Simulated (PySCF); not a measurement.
C8H7Si (doublet state).
SMILES with atom numbers: `[CH:1]#[C:2][c:3]1[cH:4][cH:5][c:6]([SiH2:7])[cH:8][cH:9]1` (hydrogens: H10 on C1; H11 on C4; H12 on C5; H13, H14 on Si7; H15 on C8; H16 on C9)

Cartesian coordinates in Å at the GFN2-xTB level; atoms count from 1:
```xyz
16
C8H7Si angstrom
C     -3.945    0.369   -0.238
C     -2.750    0.257   -0.165
C     -1.349    0.126   -0.082
C     -0.667    0.504    1.083
C      0.697    0.377    1.162
C      1.451   -0.134    0.086
Si     3.269   -0.304    0.195
C      0.748   -0.509   -1.077
C     -0.615   -0.384   -1.161
H     -4.988    0.463   -0.300
H     -1.230    0.896    1.918
H      1.208    0.672    2.069
H      3.975    0.088    1.398
H      4.028   -0.829   -0.921
H      1.300   -0.904   -1.919
H     -1.138   -0.678   -2.060
```

The calculation used PySCF, UKS B3LYP, pcH-1 on C H Si, non-relativistic, mean-field spin-orbit, GIAO. Geometry: GFN2-xTB; no solvent, vibrations or thermal averaging. The geometry wasn't refined by DFT: couplings that depend on bond lengths, twists or pyramidal angles can differ widely from those at the functional's own minimum, by a factor of two or more for some ions and for spin on atoms past the first row. No stability test was run, so a lower SCF solution isn't excluded.

The largest Mulliken spin populations are on Si7 (+0.95), C3 (+0.14), C6 (-0.12) and C8 (+0.12). The positive populations add up to 1.42 and the negative ones to -0.42, together 2S = 1. The angles at Si7 add up to 360.0°, so it is planar; its axial dipolar tensor and the negative couplings of its protons fit spin in a p orbital normal to that plane.

Problem. McConnell's relation a(H) = Q·ρ ties the coupling of a proton on a planar π carbon to the spin population of that carbon. What Q do the computed values give?

Solution. 
```tsv
H	C	ρ(C)	a(H) (G)	a/ρ (G)
H12	C5	+0.117	-2.86	-24.5
H15	C8	+0.117	-2.87	-24.5
```

These protons share one ρ (within 0.01), so their mean ratio, Q = -24.5 G, is no test of linearity. In every row coupling and population have opposite signs.

Couplings in gauss use g_iso = 2.0036.

Timing: the PySCF run behind this (16 atoms in its input) took 1.9 min on one thread of Arm Neoverse V1, with a peak memory of 1.1 GiB. The host was shared with other jobs.
